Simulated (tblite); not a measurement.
C₄H₁₄NPSi.
Cartesian coordinates in Å at the GFN2-xTB level; atoms count from 1:
```xyz
21
C4H14NPSi angstrom
C     -1.4930   -0.8041   -1.3078
C     -1.2129   -0.4050    0.1353
C     -1.8724    0.9399    0.4488
N      0.2114   -0.3807    0.4190
C      0.5311   -0.6867    1.7942
Si     1.3355    0.3021   -0.6793
P      3.3557    0.1412    0.2747
H     -2.5585   -0.9751   -1.4418
H     -0.9575   -1.7157   -1.5560
H     -1.1780   -0.0198   -1.9895
H     -1.6548   -1.1692    0.7898
H     -2.9479    0.8743    0.3063
H     -1.6782    1.2331    1.4773
H     -1.4755    1.7063   -0.2116
H      1.6113   -0.6595    1.9367
H      0.1761   -1.6902    2.0476
H      0.0741    0.0252    2.4897
H      1.0358    1.7020   -1.0477
H      1.4170   -0.4772   -1.9243
H      3.9970    0.7481   -0.7841
H      3.2747    1.3280    0.9771
```

Calculated harmonic vibrations of the isolated species, GFN2-xTB (tblite), most abundant isotopes, no scaling. Errors from tens to a few hundred cm⁻¹ against measured bands are possible. Modes of hydrogen on phosphorus and silicon can be 10 to 20 % off. One conformer, not necessarily the lowest.

Harmonic wavenumbers (cm⁻¹): 43.8, 68.8, 125.7, 145.9, 153.9, 190.3, 207.7, 212.0, 269.1, 331.6, 386.4, 416.9, 467.6, 493.5, 523.8, 590.6, 660.3, 689.4, 703.1, 757.2, 815.1, 913.2, 938.2, 969.8, 1002.1, 1098.0, 1103.9, 1138.4, 1146.7, 1154.0, 1203.3, 1265.8, 1312.3, 1360.4, 1394.9, 1411.4, 1424.2, 1472.6, 1487.3, 1491.3, 1496.3, 1500.2, 1504.8, 2098.2, 2173.5, 2322.7, 2414.7, 2882.7, 2914.3, 2947.0, 2995.3, 3032.9, 3038.5, 3042.2, 3046.0, 3050.8, 3053.4.

A = 3194, B = 949.7, C = 850.7 MHz; mass 135.063 u (most abundant isotopes); point group C1, symmetry number 1.

**Question.** Zero-point energy?

**Answer.** ½Σν̃ = 37527 cm⁻¹ = 448.92 kJ/mol.

**Question.** Give the ideal-gas entropy at 200 K and 1 bar in the rigid-rotor, harmonic-oscillator model (classical rotation).

**Answer.** Translation 161.74, rotation 117.24, vibration 91.92: S = 370.9 J/(mol K).

**Question.** And Cp and H(200 K) − H(0)?

**Answer.** Cp = 134.64 J/(mol K), of which vibrations give 101.38 (their classical limit is 57 R = 473.9); H(200 K) − H(0) = 16.89 kJ/mol without the zero-point energy, 10.24 from vibrations.

**Question.** Which modes carry the vibrational entropy at 200 K?

**Answer.** 43.8 cm⁻¹: 17.95; 68.8 cm⁻¹: 14.25; 125.7 cm⁻¹: 9.43; 145.9 cm⁻¹: 8.28; 153.9 cm⁻¹: 7.88; 190.3 cm⁻¹: 6.32 J/(mol K); the other 51 give 27.80 together.

**Question.** How do the functions run with temperature in this model?

**Answer.** 
```csv
T (K),S (J/(mol K)),Cp (J/(mol K)),H − H(0) (kJ/mol),G − H(0) (kJ/mol),ln q(vib)
100,295.5,87.0,5.74,-23.81,1.86
300,433.9,179.1,32.58,-97.59,7.95
500,544.8,258.4,76.66,-195.72,13.86
800,685.5,340.5,167.47,-380.95,22.17
1000,765.7,377.4,239.44,-526.23,27.30
```

q(vib) and H(0) count from the zero-point level.

Hindered rotation and anharmonicity are outside this model. Other conformers, if any are populated, would add a mixing term that is left out. The structure is chiral; the term R ln 2 for an equal mix with its mirror image is left out.

Cost: the GFN2-xTB harmonic vibrations run behind this (21 atoms in its input) took 0.77 s (wall time) on one thread of Arm Neoverse V2, with a peak memory of 0.18 GiB. The host was shared, so the time is rough.
